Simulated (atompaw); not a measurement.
## PBE PAW (atompaw) dataset for Tb, non-relativistic all-electron reference.

atompaw 4.2.0.5 input, output lines left out:

```
Tb 65
GGA-PBE loggrid 2001 logderivrange -6 5 276
6 6 5 4 0 0
6 0 1
6 1 0
5 2 1
4 3 8
0 0 0
c
c
c
c
v
v
c
c
c
v
v
c
c
v
c
3
3.00 3.00 2.50 2.80
n
n
y
0.9
n
y
0.35
y
1.5
n
modrrkj vanderbiltortho besselshape
4 0.5 vpsmatchnc
2.15
3.00
2.20
2.55
3.00
3.00
2.40
3.00
```

All-electron outer shells of the reference configuration (PBE, non-relativistic, ld1.x):

```json
{"shell": "5s", "level (eV)": "-50.85", "outermost node (bohr)": "0.68", "outermost maximum (bohr)": "1.25"}
{"shell": "5p", "level (eV)": "-33.20", "outermost node (bohr)": "0.71", "outermost maximum (bohr)": "1.37"}
{"shell": "4f", "level (eV)": "-19.67", "outermost node (bohr)": "–", "outermost maximum (bohr)": "0.54"}
{"shell": "5d", "level (eV)": "-9.00", "outermost node (bohr)": "0.77", "outermost maximum (bohr)": "1.85"}
{"shell": "6s", "level (eV)": "-8.74", "outermost node (bohr)": "1.68", "outermost maximum (bohr)": "3.36"}
{"shell": "6p", "level (eV)": "-5.76", "outermost node (bohr)": "1.92", "outermost maximum (bohr)": "4.11"}
```

Q: Does this generation succeed?

A: No. atompaw 4.2.0.5 stopped with "atompaw: The overlap operator has at least one negative eigenvalue!": the overlap operator built from these waves and projectors is not positive definite.

The atompaw run behind this lasted 1.3 s of wall time on one thread (processor not recorded).
